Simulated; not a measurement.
Computed with an electronic-structure code on PBE0-D4/def2-TZVP structures; ΔE is electronic, products minus reactants. CBS: MP2 limit from def2 TZ/QZ plus the TZ coupled-cluster correction, frozen cores. This one scheme is used for every species. For Ge outer-core shells are correlated without core-valence functions, which leaves a few kJ/mol of doubt a bond. Scalar relativity is left out up to krypton. One conformer a species, not always the lowest.

`[OH][GeH]([F])[F]` + `C=CC` → `C=C[CH2][GeH]([F])[F]` + H₂O  (formal exchange of groups at a Ge–O bond)

`[OH][GeH]([F])[F]`:

Z-matrix (Å, degrees):
```
Ge
F 1 1.720
F 1 1.720 2 103.5
O 1 1.742 2 109.3 3 -116.4
H 1 1.516 2 111.5 3 120.0
H 4 0.961 1 114.0 2 56.4
```

`C=CC`:

```xyz
9

C     0.565    1.179   -0.457
C    -0.356    0.234   -0.338
C    -0.229   -0.984    0.510
H     1.508    1.121    0.078
H     0.412    2.045   -1.091
H    -1.286    0.337   -0.894
H    -1.028   -1.028    1.257
H    -0.316   -1.893   -0.094
H     0.730   -1.010    1.031
```

`C=C[CH2][GeH]([F])[F]`:

```xyz
12

C    -1.767   -0.048   -1.130
C    -0.636    0.546   -0.773
C     0.644   -0.162   -0.493
Ge    1.006   -0.189    1.415
F     2.579   -0.861    1.681
F     1.145    1.451    1.954
H    -2.672    0.522   -1.301
H    -1.827   -1.123   -1.272
H    -0.622    1.625   -0.641
H     1.500    0.337   -0.955
H     0.621   -1.198   -0.840
H     0.028   -0.900    2.355
```

H₂O:

Cartesian coordinates in Å:
```
O -0.265 0.008 -0.285
H -0.116 0.671 0.393
H 0.381 -0.679 -0.108
```

| level | ΔE (eV) |
| --- | --- |
| HF/def2-SVP | 0.69 |
| CCSD/CBS(def2) | 0.45 |

(1) What does CCSD(T)/CBS give? (Estimate.)

Largest T1 diagnostic among the species: 0.012.

Results:

(1) The calculation gave: +0.43 eV. The listed levels differ from it by 0.26, 0.02 eV.

At CCSD(T), def2-SVP lies +0.21 eV from the extrapolated value and def2-TZVPP +0.07 eV. The D4 term adds −0.08 eV with B3LYP and −0.05 eV with PBE0; it sums over pairs of atoms, weighted by their polarisabilities, and B3LYP, whose exchange is more repulsive, gets the larger term.

B3LYP here is the variant with VWN-RPA as its local correlation; programs differ in this.

CCSD(T)/CBS has its own doubt, a few kJ/mol and more with outer-core shells, so smaller differences from it don't rank the levels.

Wall times of runs on species here (3 to 12 atoms): CCSD(T)/def2-SVP single point (4 runs), 0.15 to 4.6 s each on 2 to 3 threads, plus one NVIDIA H100 GPU for one of the runs; PBE0-D4/def2-TZVPP single point (4 runs), 0.2 to 2.8 s each on 2 to 3 threads, plus one NVIDIA H100 GPU for one of the runs; PBE0-D4/def2-TZVP relaxation (4 runs), 0.8 to 33 s each on 2 to 3 threads, plus one NVIDIA H100 GPU for one of the runs; PBE0-D4/def2-TZVP vibrational analysis (4 runs), 0.8 s to 2.4 min each on 2 to 3 threads, plus one NVIDIA H100 GPU for one of the runs. The processor was AMD EPYC 7R13 (where recorded). Some hosts and some GPUs were shared, and the program was a development build.
